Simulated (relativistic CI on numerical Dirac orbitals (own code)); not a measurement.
Calculated at this level of theory: Dirac-Coulomb-Breit CI, KLI orbitals optimised for each configuration, QED by a radiative potential, unscaled Slater integrals (own radial code, finite nucleus).

The strongest absorption lines from the ground level of an ion, among the configurations computed and to levels below about 9910 eV (vacuum wavelength in nm, gf): 0.16900 (0.076), 0.17313 (0.071), 0.23044 (0.21), 0.24067 (0.0017), 0.24655 (0.26), 0.47635 (0.00027), 1.1397 (0.77), 5.9771 (0.049).

**Question.** Which ion is it?
A. Ra LXXV
B. Pb LXXI
C. Os LXV
D. Ra LXXVII

**Answer.** D. Ra LXXVII has 12 electrons and the ground level 3s2 1S_0; the strongest line goes to 3s 3p 1P°_1. The pattern of lines fixes the number of electrons, and along that sequence the line energies rise steadily with the charge (about as its square where n changes within one kind of shell, about linearly where n is kept but much faster in heavy ions where fine structure, which grows about as Z⁴, sets the gap, and irregularly where shells cross), which fixes Z. Configurations outside the model, such as inner-shell arrays, can give stronger lines. At this charge energies of transitions that change n are usually good to better than 1 %, and those within a shell (Δn = 0) to a few per cent.

LS names give the leading component of a level, which can be under half, so a name can repeat, a term be missing and a line seem to break the LS rules.

Time and hardware: the run behind this took 0.44 s (wall time) on one thread (processor not recorded).
